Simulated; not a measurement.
The numbers below are computed, except where a source is named.
Q: Valence configurations of the bohrium ion Bh+ (all share [Rn]). Code: a radial shooting solver on a logarithmic mesh with Libxc functionals. Model: scalar-relativistic Kohn-Sham, LDA (Slater exchange, Perdew-Wang correlation), spin-polarised, spherical densities, finite nucleus; open shells are filled with parallel spins first (spin-orbit coupling, left out, can overturn this in heavy ions); Fermi nuclear charge, rms radius 5.97 fm (estimated from 0.836 A^(1/3) + 0.57 fm). Order these by energy: 5f12 6d6 7s2; 5f13 6d6 7s1; 5f14 6d4 7s2; 5f13 6d4.5 7s2 7p0.5; 5f14 6d3 7s2 7p1; 5f13.5 6d4 7s2 7p0.5; 5f13 6d5 7s2; 5f13 6d4 7s2 7p1; 5f14 6d5 7s1; 5f13.5 6d4.5 7s2.

A: From the lowest, in eV above it: 5f14 6d5 7s1 0.000; 5f14 6d4 7s2 0.203; 5f14 6d3 7s2 7p1 7.390; 5f13.5 6d4.5 7s2 16.471; 5f13.5 6d4 7s2 7p0.5 20.208; 5f13 6d5 7s2 33.738; 5f13 6d6 7s1 35.473; 5f13 6d4.5 7s2 7p0.5 37.779; 5f13 6d4 7s2 7p1 42.172; 5f12 6d6 7s2 74.052. NIST lists [Rn] 5f14 6d4 7s2 as the ground configuration; this level of theory puts 5f14 6d5 7s1 lower, by 0.203 eV. The energies are those of spherical high-spin densities, not of single terms.

Timing: 10 timed runs behind this needed 0.33 to 0.34 s of wall time each (median 0.33 s), on one thread of Arm Neoverse V2. The hosts were shared with other jobs, which can slow a run.
